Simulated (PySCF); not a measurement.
(1E)-1-bromobuta-1,3-diene (C₄H₅Br), SMILES C=C/C=C/Br. Atoms are numbered in the order given.

```xyz
10

C     -0.3692    -3.6755     0.0000
C      0.3801    -2.5607     0.0000
C     -0.1678    -1.2122     0.0000
C      0.6021    -0.1132     0.0000
Br    -0.0915     1.6447     0.0000
H     -1.4625    -3.6261     0.0000
H      0.0853    -4.6687     0.0000
H      1.4731    -2.6464     0.0000
H     -1.2579    -1.1086     0.0000
H      1.6938    -0.1452     0.0000
```
Charge 0, spin multiplicity 1.

Geometry optimised at B3LYP-D3(BJ)/def2-SVP. One conformer was computed; it need not be the lowest.

The numbers are results of PySCF with CAM-B3LYP/def2-TZVP, not measurements.

ESP charges are fitted to the potential on shells at 1.4 to 2.0 van der Waals radii. Atomic charges (e):

```json
[
 {"atom": "C1", "IAO": "-0.30", "Mulliken": "-0.29", "ESP fit": "-0.51", "Löwdin": "-0.20", "meta-Löwdin": "-0.25"},
 {"atom": "C2", "IAO": "-0.13", "Mulliken": "-0.08", "ESP fit": "-0.05", "Löwdin": "?", "meta-Löwdin": "-0.09"},
 {"atom": "C3", "IAO": "-0.13", "Mulliken": "-0.10", "ESP fit": "0.01", "Löwdin": "?", "meta-Löwdin": "-0.10"},
 {"atom": "C4", "IAO": "-0.21", "Mulliken": "-0.14", "ESP fit": "-0.32", "Löwdin": "?", "meta-Löwdin": "-0.15"},
 {"atom": "Br5", "IAO": "0.01", "Mulliken": "-0.04", "ESP fit": "-0.05", "Löwdin": "?", "meta-Löwdin": "-0.03"},
 {"atom": "H6", "IAO": "0.15", "Mulliken": "0.12", "ESP fit": "0.21", "Löwdin": "0.13", "meta-Löwdin": "0.12"},
 {"atom": "H7", "IAO": "0.15", "Mulliken": "0.13", "ESP fit": "0.21", "Löwdin": "0.13", "meta-Löwdin": "0.13"},
 {"atom": "H8", "IAO": "0.14", "Mulliken": "0.12", "ESP fit": "0.14", "Löwdin": "0.15", "meta-Löwdin": "0.11"},
 {"atom": "H9", "IAO": "0.16", "Mulliken": "0.13", "ESP fit": "0.15", "Löwdin": "0.15", "meta-Löwdin": "0.13"},
 {"atom": "H10", "IAO": "0.16", "Mulliken": "0.15", "ESP fit": "0.23", "Löwdin": "0.13", "meta-Löwdin": "0.13"}
]
```

### Question
Complete the blanks. (Estimate from the structure and the level; the computed values follow.)

### Answer

- C2, Löwdin: -0.19
- C3, Löwdin: -0.19
- C4, Löwdin: -0.41
- Br5, Löwdin: 0.31

Computed Mayer and Wiberg (Löwdin basis) orders of the bonds:
| bond | Mayer | Wiberg |
|---|---|---|
| C1–C2 | 1.83 | 2.11 |
| C2–C3 | 1.02 | 1.30 |
| C3–C4 | 1.84 | 2.03 |
| C4–Br5 | 1.10 | 1.64 |
| C1–H6 | 0.97 | 0.89 |
| C1–H7 | 0.97 | 0.90 |
| C2–H8 | 0.96 | 0.82 |
| C3–H9 | 0.94 | 0.82 |
| C4–H10 | 0.95 | 0.87 |
